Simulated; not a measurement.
Ne I, 10 electrons, occupied as [He] 2s2 2p5 3d1 (not the ground configuration). Method: non-relativistic Kohn-Sham, LDA (Slater exchange, Perdew-Wang correlation), spin-polarised, spherical densities, point nucleus; open shells are filled with parallel spins first; computed with a radial shooting solver on a logarithmic mesh with Libxc functionals.

Normalised radial functions P(r) = r R(r), r in bohr:

| r | 2p up | 3d down |
|---|---|---|
| 0.005001 | 0.0008 | 0.0000 |
| 0.007642 | 0.0017 | 0.0000 |
| 0.01168 | 0.0040 | 0.0000 |
| 0.01784 | 0.0091 | 0.0000 |
| 0.02749 | 0.0205 | 0.0000 |
| 0.042 | 0.0446 | 0.0000 |
| 0.06418 | 0.0937 | 0.0000 |
| 0.09807 | 0.1871 | 0.0001 |
| 0.1499 | 0.3471 | 0.0002 |
| 0.229 | 0.5806 | 0.0005 |
| 0.3499 | 0.8422 | 0.0013 |
| 0.539 | 1.0103 | 0.0035 |
| 0.8236 | 0.9421 | 0.0082 |
| 1.259 | 0.6487 | 0.0185 |
| 1.923 | 0.3008 | 0.0402 |
| 2.939 | 0.0791 | 0.0827 |
| 4.49 | 0.0092 | 0.1595 |
| 6.862 | 0.0003 | 0.2629 |
| 10.57 | 0.0000 | 0.3110 |
| 16.15 | 0.0000 | 0.2003 |
| 24.68 | 0.0000 | 0.0496 |
| 37.71 | 0.0000 | 0.0039 |

2p up: eigenvalue -30.241 eV, 0 radial nodes, <r> = 0.876 bohr, 90 % of the charge inside 1.51 bohr. 3d down (empty): eigenvalue -0.495 eV, 0 radial nodes, <r> = 11.3 bohr, 90 % of the charge inside 17.0 bohr.

Timing: the run behind this needed 0.07 s of wall time on one thread (processor not recorded).
